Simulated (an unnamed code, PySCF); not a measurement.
In(Cl)(OH)2(NH3) (ClH5InNO2), SMILES N.[OH][In]([OH])[Cl] (of its parts, which are bonded in the computed structure), neutral, multiplicity 1. Atoms are numbered in the order given.

```xyz
10

In    -0.2032    -0.2927     0.0879
Cl    -0.0979     2.0859    -0.1100
O      0.8814    -1.1925     1.5349
H      0.4816    -1.1343     2.4125
O     -1.7802    -1.2162    -0.7658
H     -2.4834    -0.5833    -0.9678
N      1.4945    -0.9258    -1.3474
H      2.1560    -1.4259    -0.7475
H      1.9694    -0.1243    -1.7663
H      1.1817    -1.5510    -2.0923
```

The structure is a stationary point at B3LYP-D3(BJ)/def2-SVP. The structure was generated by enumeration; whether it is a known compound was not checked. The def2 effective core potentials stand for the cores of In; spin–orbit coupling is left out. The values are those of a single conformer.

Two levels are set side by side: PBE-D3(BJ)/def2-SVP (unnamed code) and B3LYP-D3(BJ)/def2-SVP (unnamed code). Each level has its own optimised geometry; the coordinates shown are those of the second. Frequencies come from the Hessian of PySCF at each geometry. Differences are taken from unrounded values.

```
quantity                            B3LYP-D3(BJ)
----------------------------------  ------------
mean bond length (Å)                       1.526
bond In1–Cl2 (Å)                           2.389
bond In1–O3 (Å)                            2.020
bond In1–O5 (Å)                            2.017
bond In1–N7 (Å)                            2.311
bond O3–H4 (Å)                             0.966
bond O5–H6 (Å)                             0.967
bond N7–H8 (Å)                             1.023
bond N7–H9 (Å)                             1.022
bond N7–H10 (Å)                            1.022
highest harmonic wavenumber (cm⁻¹)          3844
mean harmonic wavenumber (cm⁻¹)             1179
zero-point energy (kcal/mol)               40.46
```

### Question
What does PBE-D3(BJ) give, and how far is it from B3LYP-D3(BJ)? (Estimate from the structure and the level; the computed values follow.)

### Answer

```
quantity                            PBE-D3(BJ)  PBE-D3(BJ) minus B3LYP-D3(BJ)
----------------------------------  ----------  -----------------------------
mean bond length (Å)                     1.536                          0.010
bond In1–Cl2 (Å)                         2.397                          0.008
bond In1–O3 (Å)                          2.035                          0.016
bond In1–O5 (Å)                          2.033                          0.016
bond In1–N7 (Å)                          2.321                          0.010
bond O3–H4 (Å)                           0.975                          0.009
bond O5–H6 (Å)                           0.977                          0.010
bond N7–H8 (Å)                           1.030                          0.007
bond N7–H9 (Å)                           1.028                          0.007
bond N7–H10 (Å)                          1.028                          0.007
highest harmonic wavenumber (cm⁻¹)        3731                           -113
mean harmonic wavenumber (cm⁻¹)           1149                            -30
zero-point energy (kcal/mol)             39.44                          -1.03
```

Exact exchange shortens and stiffens bonds; PBE has none. Differences between two approximate levels are no errors against the true value.
